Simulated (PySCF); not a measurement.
B3LYP has the VWN-RPA correlation part, as in Gaussian. 

Cartesian coordinates (Å):
```xyz
11

W     -0.0326     0.0171     0.0360
Cl     0.2080     1.3575     1.9323
Cl     2.0005     0.9113    -0.7389
Cl     0.2243    -1.6865    -1.5395
Cl    -1.0969     1.6009    -1.3570
N     -1.9077    -0.4074     0.3987
H     -2.6977     0.0750    -0.0285
H     -2.2075    -1.1409     1.0401
N      0.5150    -1.3963     1.2779
H      0.6525    -2.3704     1.0086
H      0.6462    -1.2559     2.2796
```
Charge 0, multiplicity 1.

### Question
What is the computed HOMO–LUMO gap, LUMO, HOMO, charge on the central atom (Mulliken) and dipole moment (B3LYP-D3(BJ)/def2-TZVP // r2SCAN-D4/def2-SVP run with PySCF 2.14.0)?

### Answer

* **HOMO–LUMO gap**: 3.44 eV
* **LUMO**: -4.56 eV
* **HOMO**: -8.01 eV
* **charge on the central atom (Mulliken)**: 1.24 e
* **dipole moment**: 5.44 D
